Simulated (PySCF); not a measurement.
Si(Cl)3(OSiH3) (Cl₃H₃OSi₂), SMILES Cl[Si](Cl)(O[SiH3])Cl. Heavy atoms are numbered as in [SiH3:1][O:2][Si:3]([Cl:4])([Cl:5])[Cl:6]. Hydrogens are named by the atom that carries them.

Geometry: PBE0-D3(BJ)/def2-SVP. Other conformers were not sampled.

Computed with PBE/def2-TZVP run with PySCF.

ESP charges are fitted to the potential on shells at 1.4 to 2.0 van der Waals radii. Atomic charges (e), one atom of each kind:

```
atom        Mulliken  ESP fit  meta-Löwdin    IAO  Löwdin
----------  --------  -------  -----------  -----  ------
Si1 (SiH3)      0.25     0.34         0.70   0.82    0.17
O2             -0.27    -0.09        -0.79    ___    0.03
Si3             0.57    -0.09         1.10    ___   -0.96
Cl4            -0.17     0.00        -0.25    ___    0.29
H on Si1       -0.02    -0.05        -0.09  -0.12   -0.04
```

Q: Complete the blanks. (Estimate from the structure and the level; the computed values follow.)

A: 
- O2, IAO: -0.84
- Si3, IAO: 1.20
- Cl4, IAO: -0.28

Computed Mayer and Wiberg (Löwdin basis) orders of the bonds:
| bond | Mayer | Wiberg |
|---|---|---|
| Si1–O2 | 1.10 | 1.52 |
| O2–Si3 | 1.27 | 1.67 |
| Si3–Cl4 | 1.22 | 1.87 |
| Si3–Cl5 | 1.25 | 1.89 |
| Si3–Cl6 | 1.22 | 1.87 |
